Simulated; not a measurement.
Problem. Coulomb parameter of the 4f shell of the erbium ion Er3+ in the model configuration [Xe] 4f10 5d1, as a second difference U = [E(n + 0.25) + E(n - 0.25) - 2 E(n)] / (0.25)^2 with all orbitals relaxed. "Bare": the charge of the atom changes with n. "Screened": the 5d shell takes up the change at fixed total charge, which measures U(4f,4f) + U(5d,5d) - 2 U(4f,5d). Method: scalar-relativistic Kohn-Sham, PBE, spin-unpolarised, spherical densities, finite nucleus; Fermi nuclear charge, rms radius 5.2516 fm; computed with a radial shooting solver on a logarithmic mesh with Libxc functionals. Estimate both.

Solution. U(bare) = 20.472 eV, U(screened by 5d) = 5.907 eV, against the Slater integral F0(4f,4f) = 34.473 eV with frozen orbitals.

Cost: 5 timed runs behind this took 0.19 to 0.2 s of wall time each (median 0.19 s), on one thread (processor not recorded).
